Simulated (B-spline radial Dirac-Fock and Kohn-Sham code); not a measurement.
# Elastic scattering of 1.08 keV electrons by the Mt atom

The computed values come from an atomic code on a B-spline grid: relativistic (Dirac) partial waves in the static field of the Dirac-Fock atom with Furness-McCarthy exchange, without polarisation or absorption potentials.

Input file task.json (cfg lists n, l and occupation; rrms is the nuclear radius in fm):

```json
{"items": [{
  "Z": 109,
  "q": 0,
  "cfg": [[1, 0, 2], [2, 0, 2], [2, 1, 6], [3, 0, 2], [3, 1, 6], [3, 2, 10], [4, 0, 2], [4, 1, 6], [4, 2, 10], [4, 3, 14], [5, 0, 2], [5, 1, 6], [5, 2, 10], [5, 3, 14], [6, 0, 2], [6, 1, 6], [6, 2, 7], [7, 0, 2]],
  "A": 277,
  "rrms": 6.0196,
  "do": "elastic",
  "energies": [[1080.0, 0]],
  "theta": [5, 10, 15, 20, 25, 30, 35, 40, 45, 50, 55, 60, 65, 70, 75, 80, 85, 90, 95, 100, 105, 110, 115, 120, 125, 130, 135, 140, 145, 150, 155, 160, 165, 170, 175]
}]}
```

Launch: `python xray2_run.py task.json out`

```tsv
θ (°)	dσ/dΩ (a₀²/sr)	Sherman function
5	82.3	0.001
10	20.0	0.005
15	6.10	0.013
20	2.87	0.007
25	1.59	-0.022
30	0.885	-0.071
35	0.517	-0.104
40	0.387	-0.046
45	0.389	0.072
50	0.411	0.156
55	0.375	0.207
60	0.269	0.249
65	0.134	0.282
70	0.0390	0.083
75	0.0305	-0.805
80	0.109	-0.341
85	0.227	-0.146
90	0.318	-0.055
95	0.328	0.003
100	0.253	0.054
105	0.133	0.113
110	0.0359	0.135
115	0.0147	-0.895
120	0.0824	-0.393
125	0.201	-0.231
130	0.304	-0.169
135	0.328	-0.141
140	0.257	-0.133
145	0.126	-0.152
150	0.0189	-0.297
155	0.0199	0.195
160	0.176	0.048
165	0.467	0.019
170	0.806	0.008
175	1.08	0.003
```

The total elastic cross section is 11.1 a₀², the first transport cross section 2.69 a₀² and the second, weighted with (3/2) sin²θ, 2.94 a₀². The mean deflection is ⟨1 − cos θ⟩ = 0.242, and 11 % of the collisions scatter beyond 90°.

On this grid of angles the cross section has minima near 40°, 75°, 115°, 150°, from interference among the few low partial waves with large phase shifts.

Phase shifts modulo π (rad) for κ = −1 to −5: 0.398, 1.017, -1.196, -0.314, 0.692.
